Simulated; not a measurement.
A set of 12 reactions (group exchange), with CCSD(T)/CBS values in kJ/mol:

```tsv
reaction	ΔE
`C[BH][Ga]([NH2])[OH]` + `O/C=C\F` → `[NH2][GaH][OH]` + `CB/C(F)=C\O`	-37.5
`NB[Se][SiH3]` + `BCl` → `[SiH3][Se]BCl` + `BN`	-16.5
`NC(N)(N)[SiH3]` + `BC=O` → `O=CB[SiH3]` + `NC(N)N`	-22.7
`B[TeH]` + `CC(C)CC(=O)O` → `BCC(C)C` + `O=C(O)[TeH]`	94.0
`[Cl][Al]([Cl])[SeH]` + `C1=NCC1` → `[SeH]C1CC=N1` + `[Cl][AlH][Cl]`	156.8
`[Cl][SnH2][GeH3]` + CH₃OH → `O[CH2][SnH2][Cl]` + GeH₄	76.4
`[F][SnH2][CH2]Cl` + `C=CF` → `C=C(F)CCl` + `[F][SnH3]`	9.2
`CC[SiH2]S` + CH₃NH₂ → `NC[SiH2]S` + `CC`	3.8
`CC1=CN1` + `CCl` → `ClCC1=CN1` + CH₄	-0.1
`BC(=C)BO` + `CS[SiH3]` → `OBCS[SiH3]` + `BC=C`	13.1
`[OH][Al]([OH])[Br]` + `C#C` → `C#[C][Al]([OH])[OH]` + HBr	97.5
`NB[SiH2]O` + `N[C](=S)[ZnH]` → `O[SiH2][BH][ZnH]` + `NC(N)=S`	172.0
```

Isolated molecules relaxed with PBE0-D4/def2-TZVP; ΔE leaves out vibrations. CCSD(T)/CBS is the MP2 limit (def2-TZVPP, def2-QZVPP) plus CCSD(T) − MP2 in def2-TZVPP, frozen cores. This one scheme is used for every species. Double bonds are as drawn, so ΔE can hold a change between cis and trans. DFT in def2-TZVPP. B3LYP here is the variant with VWN-RPA as its local correlation; programs differ in this. def2 core potentials past Kr. For Br, Ga, Ge, Se, Sn, Te outer-core shells are correlated without core-valence functions, which leaves a few kJ/mol of doubt a bond. Scalar relativity is left out up to krypton. One conformer a species, not always the lowest. Close contacts that the SMILES don't draw, and that count in the energies: Zn···S 2.57 Å in `N[C](=S)[ZnH]`.

Give the mean, mean absolute and largest difference (level minus CCSD(T)/CBS, kJ/mol) for: r2SCAN-D4, PBE0-D4, B3LYP-D4, ωB97X-V, ωB97M-V, B2PLYP, PBE0, B3LYP, SCS-MP2/def2-TZVPP, HF/def2-QZVPP, MP2/def2-QZVPP, HF/CBS(def2), MP2/CBS(def2), CCSD/CBS(def2). (An estimate is asked.)

The calculation gave: 
```tsv
level	mean	mean absolute	largest
r2SCAN-D4	-3.3	4.4	-14.4
PBE0-D4	-2.7	4.2	-11.0
B3LYP-D4	-3.9	4.4	-12.5
ωB97X-V	-3.4	4.0	-12.4
ωB97M-V	-2.7	3.3	-11.0
B2PLYP	-2.7	2.8	-9.7
PBE0	-2.9	4.9	-11.0
B3LYP	-4.2	4.9	-12.8
SCS-MP2/def2-TZVPP	-2.0	2.5	-6.0
HF/def2-QZVPP	-1.7	7.5	-23.7
MP2/def2-QZVPP	0.1	2.3	6.8
HF/CBS(def2)	-1.7	7.5	-23.6
MP2/CBS(def2)	0.9	2.5	7.5
CCSD/CBS(def2)	0.2	1.7	-6.0
```

The largest T1 diagnostic in the set is 0.021, for `BC=O` (customary mark 0.02).

CCSD(T)/CBS is a level of theory with its own doubt, and the functionals carry their triple-zeta basis error, so these figures describe this set and don't rank the functionals.

Wall-clock times of runs on species here (2 to 17 atoms): PBE0-D4/def2-TZVPP single point (48 runs), 0.25 to 12 s each on 2 to 4 threads, plus one NVIDIA H100 GPU for one of the runs; B97M-V/def2-TZVPP single point (40 runs), 0.85 to 29 s each on 2 to 4 threads; PBE0-D4/def2-TZVP relaxation (48 runs), 0.85 s to 2.5 min each on 2 to 4 threads, plus one NVIDIA H100 GPU for 2 of the runs; PBE0-D4/def2-TZVP vibrational analysis (40 runs), 1.7 s to 6.2 min each on 2 to 4 threads, plus one NVIDIA H100 GPU for one of the runs. They ran on various AMD EPYC, Arm Neoverse and Intel Xeon processors (where recorded). Some hosts and some GPUs were shared, and the program was a development build.
